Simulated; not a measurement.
`F[SiH2][CH2][AlH2]` + H₂Se → `[AlH2][CH2][SiH2][SeH]` + H–F at 700 K and 1 bar (ligand exchange at the Si–F bond).

Isolated molecules relaxed with PBE0-D4/def2-TZVP; ΔE leaves out vibrations. CCSD(T)/CBS adds triple-zeta CCSD(T) − MP2 to the extrapolated MP2 energy (def2 sets, frozen cores). This one scheme is used for every species. For Se outer-core shells are correlated without core-valence functions, which leaves a few kJ/mol of doubt a bond. Scalar relativity is left out up to krypton. One conformer a species, not always the lowest. Close contacts that the SMILES don't draw, and that count in the energies: Se···Al 2.70 Å in `[AlH2][CH2][SiH2][SeH]`.

```
                 species  CCSD(T)/CBS energy (Eh)  H − E (kJ/mol)  S (J/(mol·K))
    `F[SiH2][CH2][AlH2]`               -672.60811           235.0          468.5
                    H₂Se              -2401.89790            61.1          251.1
`[AlH2][CH2][SiH2][SeH]`              -2974.09716           260.3          492.4
                     H–F               -100.39570            45.2          198.5
```

H − E and S are ideal-gas, rigid-rotor, harmonic terms from PBE0-D4/def2-TZVP, for one conformer and one mirror image of each species. 1 Eh = 2625.50 kJ/mol, R = 8.31446 J/(mol·K).

**Question.** By hand: ΔE, ΔH, ΔS and ΔG.

**Answer.** ΔE = (-2974.09716) + (-100.39570) − (-672.60811) − (-2401.89790) = 0.01315 Eh = 34.5 kJ/mol. Δ(H − E) = 260.3 + 45.2 − 235.0 − 61.1 = 9.4, so ΔH = 43.9 kJ/mol. ΔS = 492.4 + 198.5 − 468.5 − 251.1 = -28.7 J/(mol·K). ΔG = 43.9 − 700 × (-28.7)/1000 = 64.0 kJ/mol.

**Question.** By hand: the equilibrium constant, and the temperature at which ΔG would vanish if ΔH and ΔS stayed fixed.

**Answer.** log₁₀ K = −ΔG/(RT ln 10) = -4.8. ΔH and −TΔS have one sign here, so there is no such temperature.

TΔS isn't small against ΔH here. A doubt of 5 kJ/mol in ΔE shifts log₁₀ K by 0.4 here. Other conformers and mirror images would add mixing entropy, several J/(mol·K) or more a flexible species. Modes under 60 cm⁻¹, often nearly free rotors, make the harmonic entropy too high. These are equilibria of isolated gas molecules and say nothing of rates. Largest T1 diagnostic: 0.011 (customary marks: 0.02 for closed shells, 0.045 for open ones).

Wall-clock times of runs on species here (2 to 11 atoms): PBE0-D4/def2-TZVP relaxation (4 runs), 0.76 to 46 s each; PBE0-D4/def2-TZVP vibrational analysis (4 runs), 1.2 s to 3.2 min each. They ran on 2 to 4 threads of AMD EPYC 7R13 or Arm Neoverse V1 (where recorded). Some hosts were shared, so the times are rough. The program was a development build.
